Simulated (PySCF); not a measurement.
NMR data simulated for an unnamed compound:

$^{1}$H NMR (300 MHz, computed): δ 8.28 (s, 1H), 7.00 (m, 1H), 6.94 (m, 1H), 4.66 (s, 2H), 3.67 (s, 3H).

$^{13}$C{$^{1}$H} NMR (computed): δ 170.1 (CH), 159.5 (C), 155.9 (CH), 151.3 (C), 150.1 (CH), 43.6 (CH3).

Theoretical values (PySCF 2.14): shielding tensors at PBE0/pcSseg-1 (GIAO), structure optimised with GFN2-xTB. Gas phase, averaged over atoms made equivalent by symmetry, fast rotation or ring inversion, single conformer, no relativistic terms.

Shifts are taken against calculated references (same method and geometry level): TMS for $^{1}$H (σref 31.72), $^{13}$C (σref 186.93).

Question: Which of these does the molecule contain: a Si–H bond, an N-methyl group, an S-methyl group, a non-aromatic C=C double bond, a methoxy group, a heteroaromatic ring?

Answer: 
- A Si–H bond: yes (δH 4.66 (s)).
- An N-methyl group: yes (δC 43.6; δH 3.67 (s)).
- An S-methyl group: no.
- A non-aromatic C=C double bond: yes.
- A methoxy group: no.
- A heteroaromatic ring: no.

The data belong to `InChI=1S/C6H8ClNSi/c1-8-4-5-2-3-6(7)9-5/h2-4H,9H2,1H3/b8-4+`; they needn't prove each group on their own.

Carbon signals by region: 1 in the far downfield region (above 160 ppm), 4 in the sp2 and nitrile region (100–160 ppm), 1 below 50 ppm. Above 160 ppm: 170.1, C=N carbon.

Carbons that carry Cl, above all several Cl atoms, come out too deshielded, partly because spin–orbit coupling is missing. Shifts are as computed. Against solution values, carbons near 30 ppm lie about +3 ppm off and those near 130 ppm about +5 ppm; carbons on Cl a further +6 ppm. Of 1211 compounds with measured shifts, 218 miss one by over three times the rms of a fit or turn the order of signals round; such compounds aren't used in these exercises. No couplings were computed; multiplicities are counted from neighbouring protons, with m where these are inequivalent, close in shift, in a saturated or five-membered ring or joined by F or P, and br s for small geminal =CH2 splittings.

Run time: the PBE0/pcSseg-1 NMR shielding run behind this (17 atoms in its input) took 39 s (wall time) on one thread of Arm Neoverse V2, with a peak memory of 0.92 GiB. The host was shared, so the time is rough.
